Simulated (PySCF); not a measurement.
**Dipole response of Ac⁶⁷⁺ (actinium, charge +67)**

[Ar] 3d4, high-spin 5D determinant. All numbers are calculated (PySCF 2.14, scalar relativity by spin-free X2C-1e, in an even-tempered Gaussian basis (17 s from 21 bohr⁻², ratio 2.5; 13 p from 27 bohr⁻², ratio 2.5; 7 d from 27 bohr⁻², ratio 2.5; 4 f from 98 bohr⁻², ratio 2.7; 3 g from 150 bohr⁻², ratio 2.7)). Coupled (time-dependent) response in atomic units; α is the mean over directions.

```csv
method,mean α (bohr³),"α xx, yy, zz",C₆ (like pair),S(−4)
UHF,0.001162,"0.001217, 0.001217, 0.001054",5.086e-05,1.018e-06
PBE0,0.001161,"0.001215, 0.001215, 0.001051",5.081e-05,1.015e-06
```

S(−4) is the Cauchy moment in α(ω) = α(0) + S(−4) ω² + …

Spin-orbit coupling is absent.

α(iu) at UHF:

```csv
u (hartree),α(iu) (bohr³)
0,0.001162
5.00,0.001138
10.0,0.001071
20.0,0.0008856
30.0,0.0007165
40.0,0.0005935
50.0,0.0005079
75.0,0.0003830
100,0.0003135
150,0.0002286
250,0.0001360
```

A single London oscillator, α(iu) = α/(1 + u²/ω²), gives C₆ = (3/4) ω α². Matching the computed C₆ needs ω = 4 × 5.086e-05 / (3 × 0.001162²) = 50.2 hartree.

For an ion, C₆ is the dispersion term alone; charge-induced terms of lower order in 1/R come first.

The components differ because the open shell of this determinant is not spherical; for a pure term their mean is the scalar polarisability.

Spin-orbit coupling is strong in this species (close to jj coupling), so the high-spin LS determinant is a model state, not a physical level.
